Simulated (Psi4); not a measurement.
C2H3O2 (SMILES [CH2]C(=O)O), doublet, geometry from GFN2-xTB; R2SCAN/6-311G** (Psi4).

Starting point, a job that works:

Here is a job for Psi4.
```
memory 2 GB

molecule {
0 2
C     0.04765939    0.08243276   -0.05118241
O     0.27214038    1.15850639   -0.57845970
O    -1.15674511   -0.20174152    0.49367599
H    -1.74941322    0.55735887    0.38773571
C     0.98018779   -0.98897084    0.06432854
H     0.69019151   -1.90286014    0.54732555
H     1.96897649   -0.86938916   -0.33566831
}

set {
  basis 6-311g**
  reference uks
}

energy('r2scan')
print_variables()
```

It converges to -228.37336 Eh.

Edit:
```diff
 0 2
-C     0.04765939    0.08243276   -0.05118241
-O     0.27214038    1.15850639   -0.57845970
-O    -1.15674511   -0.20174152    0.49367599
-H    -1.74941322    0.55735887    0.38773571
-C     0.98018779   -0.98897084    0.06432854
-H     0.69019151   -1.90286014    0.54732555
-H     1.96897649   -0.86938916   -0.33566831
+C     0.09006319    0.15577534   -0.09672074
+O     0.51427079    2.18925979   -1.09313041
+O    -2.18593145   -0.38123622    0.93291242
+H    -3.30591186    1.05325562    0.73271430
+C     1.85228647   -1.86888403    0.12156332
+H     1.30427293   -3.59588452    1.03429539
+H     3.72082631   -1.64290741   -0.63432117
 }
```

**Question.** What happens when this is run?

**Answer.** Coordinates in bohr were typed where the program reads ångström. The run ends without an error, but with the wrong result: -227.41101 Eh against -228.37336 Eh for the correct input (603.9 kcal/mol). Signs: nuclear repulsion 60.31 Eh in place of 113.96 Eh; <S^2> 3.41 in place of 0.76.

Edit:
```diff
   reference uks
+  scf_type ri
 }
```

**Question.** What happens when this is run?

**Answer.** scf_type has a value that isn't offered. The program stops before any SCF cycle: `Fatal Error: RI is not a valid choice`.

Edit:
```diff
-H    -1.74941322    0.55735887    0.38773571
+H    -1.33454554    0.02598860    0.46189391
```

**Question.** What does the program do after this edit?

**Answer.** Atom 4 was placed far too close to atom 3. The run ends without an error, but with the wrong result: -224.37765 Eh against -228.37336 Eh for the correct input (4.00 Eh). Signs: nuclear repulsion 125.02 Eh in place of 113.96 Eh.

Edit:
```diff
 H     1.96897649   -0.86938916   -0.33566831
-}
```

**Question.** What does the program do after this edit?

**Answer.** The molecule block isn't closed. The program stops before any SCF cycle: `SyntaxError: '{' was never closed`.
